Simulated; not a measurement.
A structure relaxed at r2SCAN-D4/def2-SVP, charge 0, singlet:

```xyz
10

Be    0.423   -0.829   -0.204
C     2.081   -0.750    0.023
H     2.365   -0.647    1.086
H     2.545    0.097   -0.515
H     2.587   -1.661   -0.347
Se   -1.595   -0.932   -0.491
C    -2.023    0.929    0.043
H    -1.808    1.087    1.107
H    -3.099    1.053   -0.130
H    -1.475    1.653   -0.572
```

**Question.** Give its formula, name or SMILES.

**Answer.** BeMe(SeMe) (C₂H₆BeSe).

**Question.** Summarise the bond lengths by kind (pairs closer than 1.2 times the sum of covalent radii, bridged metal pairs left out).

**Answer.** 1 × Be–C 1.68 Å; 1 × C–Se 1.98 Å; 1 × Be–Se 2.04 Å; 6 × C–H 1.10 to 1.11 Å.

The r2SCAN-D4/def2-SVP relaxation behind this (10 atoms in its input) took 20 s of wall time on 4 threads of AMD EPYC 7R43. The host was shared, so the time is rough. The program was a development build.
